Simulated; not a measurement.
The gradient vanishes at this geometry of Sn(OH)3 (point group C1).

```xyz
7

Sn     0.0124     0.5225    -0.6933
O      1.5977    -1.0709    -0.5061
H      2.3101    -0.6430     0.0159
O      0.1937    -0.5650     1.1699
H     -0.1977    -1.4548     1.0558
O     -1.5695     1.7970    -0.2953
H     -2.3465     1.4142    -0.7469
```
Charge 0, spin multiplicity 4.

Question: Is this stationary point a minimum or a saddle point for PBE/def2-TZVP with def2 ECPs, unrestricted? Give the evidence from the Hessian.

Answer: Minimum. Modes (cm⁻¹): 98, 107, 255, 263, 309, 401 (the lowest ones). At this level the state lies 90.0 kcal/mol above the end found at multiplicity 2. At this point <S²> = 3.76. Spin–orbit coupling is left out, which matters for heavy atoms.
